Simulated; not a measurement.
Reactions of C₂H₇BFN, SMILES `BN(C)CF`.

Isolated molecules relaxed with PBE0-D4/def2-TZVP; ΔE leaves out vibrations. CCSD(T)/CBS is the MP2 limit (def2-TZVPP, def2-QZVPP) plus CCSD(T) − MP2 in def2-TZVPP, frozen cores. This one scheme is used for every species. DFT in def2-TZVPP. Each species was taken in one conformer, which may not be the lowest. Close contacts that the SMILES don't draw, and that count in the energies: O···B 1.81 Å in `BC(O)(F)Cl`.

| reaction | PBE0-D4 (kcal/mol) | CCSD/CBS(def2) (kcal/mol) | HF/CBS(def2) (kcal/mol) | MP2/CBS(def2) (kcal/mol) |
| --- | --- | --- | --- | --- |
| `BN(C)CF` + disiloxane → `BO[SiH3]` + `CN([SiH3])CF` | 15.9 | 16.9 | 17.4 | 16.7 |
| `BN(C)CF` + CH₃OH → `COCF` + `BNC` | -0.7 | 0.1 | -2.2 | 1.0 |
| `BN(C)CF` + `C[SiH](O)F` → `BO[SiH](C)F` + `CNCF` | 2.1 | 1.4 | -3.0 | 2.5 |
| `BN(C)CF` + `C1CC1` → `BC1CC1` + `CNCF` | 26.9 | 27.3 | 26.7 | 27.1 |
| `BN(C)CF` + `CB([SiH3])BCl` → `BB(C)BCl` + `CN([SiH3])CF` | 23.1 | 21.7 | 19.3 | 21.8 |
| `BN(C)CF` → `BCC(N)F` | 22.5 | 22.2 | 21.6 | 22.8 |
| `BN(C)CF` + `OC(F)Cl` → `BC(O)(F)Cl` + `CNCF` | 40.6 | 42.3 | 47.4 | 41.6 |
| `BN(C)CF` → `BNC` + `[CH]F` | 93.7 | 87.5 | 77.4 | 95.0 |
| `BN(C)CF` + H₂ → `BN(C)C` + H–F | -19.1 | -20.9 | -18.6 | -21.6 |
| `BN(C)CF` → `CBNCF` | -17.5 | -16.8 | -17.0 | -16.9 |

(1) Give the CCSD(T)/CBS values in the same order. (Estimate.)

Largest T1 diagnostic: 0.018, for `[CH]F`.

Answers

(1) The program gave: 16.7, 0.3, 2.1, 27.4, 22.4, 22.7, 41.6, 88.3, -20.4, -16.5 kcal/mol.

Wall-clock times of runs on species here (2 to 13 atoms): PBE0-D4/def2-TZVPP single point (22 runs), 0.05 to 6 s each; PBE0-D4/def2-TZVP relaxation (22 runs), 0.15 to 73 s each; MP2/def2-QZVPP single point (18 runs), 4.2 to 55 s each; CCSD(T)/def2-TZVPP single point (22 runs), 0.1 s to 4.8 min each. They ran on 2 to 4 threads of various AMD EPYC and Arm Neoverse processors (where recorded). Some hosts were shared, so the times are rough. The program was a development build.
